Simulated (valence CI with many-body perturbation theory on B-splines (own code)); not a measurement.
## From CI to CI+MBPT in Fr LVII

Computed by relativistic CI+MBPT: three valence electrons over a frozen Dirac-Fock core [Ar] 3d10, radial functions for each j: 11 s, 11 p, 9 d, 7 f, 5 g, 2 h, 1 i, with the one-electron correlation potential Σ1, the two-electron term Σ2, the three-electron term Σ3, Breit, model QED; selected CI, second order for the rest (own B-spline code, finite nucleus).

No measured spectrum was set against this ion. As an estimate, large intervals hold to a few tenths of a per cent, small ones and those within an open d or f shell to about a per cent.

Each rung adds one term. CI alone is the Dirac-Coulomb CI over the frozen core; QED comes last and gives the full result, which names the levels. Energies are above (4s^2 4p1/2) J=1/2 on the same rung, in eV.

Levels are named by their leading jj configuration (3d3/2^4 stands for four electrons in 3d with j = 3/2), which in mixed levels can hold well under half, so a name can repeat and another be missing. Letters in brackets count levels of one name in rising energy.

```csv
Level,CI alone,Σ1,Σ2,Σ3,Breit,QED,Full
(4s 4p1/2^2) J=1/2,132.93,-0.168,-0.003,+0.007,+2.063,-2.448,132.38
(4s^2 4p3/2) J=3/2,235.32,+0.412,+0.179,+0.002,-2.546,+0.162,233.53
(4s 4p1/2 4p3/2) J=3/2 [a],350.00,+0.239,+0.707,+0.021,-0.508,-2.267,348.19
(4s 4p1/2 4p3/2) J=5/2,361.44,+0.242,+0.402,+0.015,-0.673,-2.256,359.17
(4s 4p1/2 4p3/2) J=3/2 [b],376.79,+0.238,-0.152,+0.006,-0.658,-2.202,374.02
(4s 4p1/2 4p3/2) J=1/2,379.52,+0.245,-0.589,+0.004,-0.496,-2.276,376.41
(4s^2 4d3/2) J=3/2,446.78,+0.094,-0.782,+0.003,-2.971,-0.483,442.64
(4s^2 4d5/2) J=5/2,493.63,+0.251,-0.529,+0.006,-3.956,-0.314,489.09
(4p1/2^2 4p3/2) J=3/2,509.20,+0.070,-0.330,+0.016,+1.369,-4.610,505.71
(4s 4p1/2 4d3/2) J=3/2 [a],550.45,-0.089,+0.497,+0.031,-0.989,-2.849,547.05
(4s 4p1/2 4d3/2) J=5/2,560.96,-0.085,+0.251,+0.024,-1.147,-2.832,557.17
(4s 4p1/2 4d3/2) J=1/2,578.10,-0.083,-0.680,+0.009,-0.984,-2.830,573.53
(4s 4p1/2 4d3/2) J=3/2 [b],580.71,-0.074,-0.676,+0.004,-1.010,-2.865,576.09
(4s 4p3/2^2) J=5/2,592.71,+0.648,+0.538,+0.013,-3.132,-2.082,588.69
(4s 4p1/2 4d5/2) J=5/2 [a],610.50,+0.074,-0.039,+0.021,-1.931,-2.710,605.91
(4s 4p3/2^2) J=1/2,614.00,+0.656,+0.024,0.000,-2.999,-2.100,609.58
(4s 4p3/2^2) J=3/2,618.74,+0.657,-0.535,+0.001,-3.075,-2.099,613.68
(4s 4p1/2 4d5/2) J=7/2,618.70,+0.081,-0.197,+0.022,-2.148,-2.689,613.77
(4s 4p1/2 4d5/2) J=5/2 [b],626.27,+0.079,-0.333,+0.001,-1.987,-2.725,621.30
```

The middle columns are the shifts that each term adds.

Question: How does the ionisation energy move along the ladder, and which term matters most?

Answer: CI alone 3639.9, + Σ1 3642.0, + Σ2 3642.1, + Σ3 3642.0, + Breit 3636.5, + QED 3636.3 eV. The largest step is Breit, -5.6 eV. NIST lists 3635 ± 5 eV (theoretical).

The run behind this took 3.6 min of wall time on one thread of Intel Xeon Platinum 8259CL (Skylake/Cascade Lake). The host was shared, so the time is rough.
